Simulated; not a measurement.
A set of 12 reactions (bond dissociation), with CCSD(T)/CBS values in kJ/mol:

| reaction | ΔE |
| --- | --- |
| `N[Si](O)(Cl)Cl` → Cl• + `N[Si](O)Cl`• | 491.1 |
| `CO[SiH2]N[SiH2]O` → `CO[SiH2][NH]`• + `O[SiH2]`• | 514.9 |
| `O[SiH2][SiH2]Cl` → `[OH]`• + `[SiH2][SiH2]Cl`• | 519.9 |
| `[SiH3][O][In]([SH])[Br]` → Br• + `[SiH3][O][In][SH]`• | 356.9 |
| `[SiH3][Sn]([Cl])([Cl])[Cl]` → `[SiH3]`• + `[Cl][Sn]([Cl])[Cl]`• | 290.5 |
| `[SiH3][O][Al]([SH])[SH]` → `[SiH3][O][Al][SH]`• + `[SH]`• | 410.2 |
| `[OH][GeH2][NH][SiH](O)F` → `[OH][GeH2]`• + `[NH][SiH](O)F`• | 453.4 |
| `CBOCN` → `[CH2]N`• + `CB[O]`• | 348.8 |
| `BO[SiH2]N` → `B[O]`• + `N[SiH2]`• | 495.5 |
| `CO[SiH2]N[SiH2]O` → `[NH][SiH2]O`• + `CO[SiH2]`• | 511.8 |
| `[OH][Ga]([F])[CH2][SiH3]` → `[CH2][SiH3]`• + `[OH][Ga][F]`• | 346.9 |
| `[SiH3]S` → H• + `[SiH3][S]`• | 397.3 |

Program: an electronic-structure code. Geometries: PBE0-D4/def2-TZVP. ΔE: electronic, gas phase. CCSD(T)/CBS adds triple-zeta CCSD(T) − MP2 to the extrapolated MP2 energy (def2 sets, frozen cores). This one scheme is used for every species, atoms too. DFT in def2-TZVPP. B3LYP here is the variant with VWN-RPA as its local correlation; programs differ in this. Open shells (•) are unrestricted, without spin–orbit coupling. Spin–orbit coupling would lower the free atoms: a little for Cl; clearly for Br. Elements past krypton have def2 core potentials. For Br, Ga, Ge, In, Sn outer-core shells are correlated without core-valence functions, so the limit isn't a true one: a few kJ/mol of doubt a bond, and 10 to 20 or more in all where bonds break to atoms. Scalar relativity is left out up to krypton. Each species was taken in one conformer, which may not be the lowest.

(1) Give the mean, mean absolute and largest difference (level minus CCSD(T)/CBS, kJ/mol) for: PBE-D4, r2SCAN-D4, PBE0-D4, ωB97M-V, B2PLYP, r2SCAN, B3LYP, HF/def2-TZVPP, MP2/def2-TZVPP, SCS-MP2/def2-TZVPP, CCSD/def2-TZVPP, CCSD(T)/def2-TZVPP, HF/CBS(def2), MP2/CBS(def2). (Best estimate.)

The largest T1 diagnostic in the set is 0.040, for `B[O]`• (customary mark 0.045).

CCSD(T)/CBS is a level of theory with its own doubt, and the functionals carry their triple-zeta basis error, so these figures describe this set and don't rank the functionals.

Answers

(1) The calculation gave: 
```json
{"level": "PBE-D4", "mean": "-32.2", "mean absolute": "32.2", "largest": "-69.3"}
{"level": "r2SCAN-D4", "mean": "-34.8", "mean absolute": "34.8", "largest": "-58.1"}
{"level": "PBE0-D4", "mean": "-25.2", "mean absolute": "25.2", "largest": "-44.2"}
{"level": "ωB97M-V", "mean": "-8.3", "mean absolute": "9.6", "largest": "-20.2"}
{"level": "B2PLYP", "mean": "-25.9", "mean absolute": "25.9", "largest": "-34.9"}
{"level": "r2SCAN", "mean": "-37.2", "mean absolute": "37.2", "largest": "-59.9"}
{"level": "B3LYP", "mean": "-46.3", "mean absolute": "46.3", "largest": "-58.1"}
{"level": "HF/def2-TZVPP", "mean": "-121.7", "mean absolute": "121.7", "largest": "-145.4"}
{"level": "MP2/def2-TZVPP", "mean": "11.0", "mean absolute": "13.9", "largest": "40.4"}
{"level": "SCS-MP2/def2-TZVPP", "mean": "2.0", "mean absolute": "9.8", "largest": "29.7"}
{"level": "CCSD/def2-TZVPP", "mean": "-22.1", "mean absolute": "22.1", "largest": "-29.6"}
{"level": "CCSD(T)/def2-TZVPP", "mean": "-14.1", "mean absolute": "14.1", "largest": "-21.0"}
{"level": "HF/CBS(def2)", "mean": "-122.3", "mean absolute": "122.3", "largest": "-143.7"}
{"level": "MP2/CBS(def2)", "mean": "25.1", "mean absolute": "25.1", "largest": "52.0"}
```

Wall times of runs on species here (2 to 15 atoms): PBE-D4/def2-TZVPP single point (32 runs), 0.6 to 11 s each on 2 to 4 threads, plus one NVIDIA H100 GPU for 2 of the runs; PBE0-D4/def2-TZVPP single point (32 runs), 0.41 to 10 s each on 2 to 4 threads, plus one NVIDIA H100 GPU for 2 of the runs; B97M-V/def2-TZVPP single point (25 runs), 0.96 to 28 s each on 2 to 4 threads; wB97M-V/def2-TZVPP single point (32 runs), 1.1 to 38 s each on 2 to 4 threads, plus one NVIDIA H100 GPU for 2 of the runs; CCSD(T)/def2-TZVPP single point (32 runs), 1.1 s to 5.3 min each on 2 to 4 threads, plus one NVIDIA H100 GPU for 6 of the runs; PBE0-D4/def2-TZVP vibrational analysis (25 runs), 2.7 s to 3.2 min each on 2 to 4 threads. They ran on various AMD EPYC, Arm Neoverse and Intel Xeon processors (where recorded). Some hosts and some GPUs were shared, so the times are rough. The program was a development build.
